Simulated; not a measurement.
Values are calculated unless marked as measured or tabulated.
The copper ion Cu4+, configuration [Ar] 3d7 (the NIST ground configuration). Level of theory: scalar-relativistic Kohn-Sham, PBE, spin-polarised, spherical densities, point nucleus; open shells are filled with parallel spins first (a radial shooting solver on a logarithmic mesh with Libxc functionals).

Local quantities along the radius. ELF = 1/(1 + alpha^2) is the electron localisation function; alpha = (tau - tau_W)/tau_unif compares the Pauli kinetic energy density with that of the uniform gas (summed over spins); 4 pi r^2 rho is in e/bohr. tau is taken from the large components.

r (bohr)	ELF	alpha	4 pi r^2 rho
0.003309	1.000	0.01822	2.127
0.004274	1.000	0.01934	3.316
0.005566	1.000	0.02117	5.155
0.00719	0.999	0.02391	7.738
0.009362	0.999	0.02832	11.43
0.01209	0.999	0.03519	16.10
0.01575	0.998	0.04718	21.85
0.02034	0.995	0.06827	27.70
0.02628	0.988	0.1096	32.65
0.03421	0.961	0.2025	35.24
0.0442	0.854	0.4139	34.36
0.05755	0.555	0.8960	30.85
0.07434	0.308	1.501	28.16
0.09603	0.335	1.409	29.83
0.125	0.600	0.8162	36.00
0.1615	0.788	0.5180	40.27
0.2103	0.786	0.5219	35.90
0.2717	0.488	1.024	25.03
0.3509	0.201	1.992	17.77
0.457	0.430	1.152	19.29
0.5903	0.740	0.5934	22.04
0.7686	0.776	0.5366	18.13
0.9929	0.642	0.7468	10.21
1.293	0.323	1.449	3.845
1.67	0.078	3.430	1.045
2.157	0.011	9.647	0.1937
2.809	0.001	37.98	0.01947
3.629	0.000	240.0	0.0009525

On this mesh the ELF has minima near r = 0.084, 0.35 bohr, which separate the shells, and maxima near 0.18 (0.81), 0.67 (0.78).

Run time: the run behind this took 0.22 s on one thread of Arm Neoverse N1. The host was shared with other jobs, which can slow a run.
